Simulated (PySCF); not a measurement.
## Rn⁺: excitation energy

Rn⁺ [Xe] 4f14 5d10 6s2 6p5 (2P) → Rn⁺ [Xe] 4f14 5d10 6s1 6p6 (2S), as a difference of total energies. All numbers are calculated (PySCF 2.14, a scalar-relativistic core potential, in def2-TZVPPD with the def2 core potential (60 electrons) (7s6p4d2f, 59 functions)). Correlated levels: valence and next inner shell: nothing frozen outside the core potential. The calculations carry no spin-orbit coupling.

| method | excitation energy (eV) |
| --- | --- |
| UHF | 17.194 |
| MP2 (valence and next inner shell) | 14.586 |
| SCS-MP2 (valence and next inner shell) | 14.444 |
| CCSD (valence and next inner shell) | 13.541 |
| CCSD(T) (valence and next inner shell) | 11.106 |

**Question.** How much does correlation contribute at CCSD(T) (valence and next inner shell)?

**Answer.** 11.106 − (17.194) = -6.088 eV, measured against UHF.

The coupled-cluster amplitudes are large for the upper state (T1 above 0.03 or a double amplitude above 0.15), so a single reference is strained.
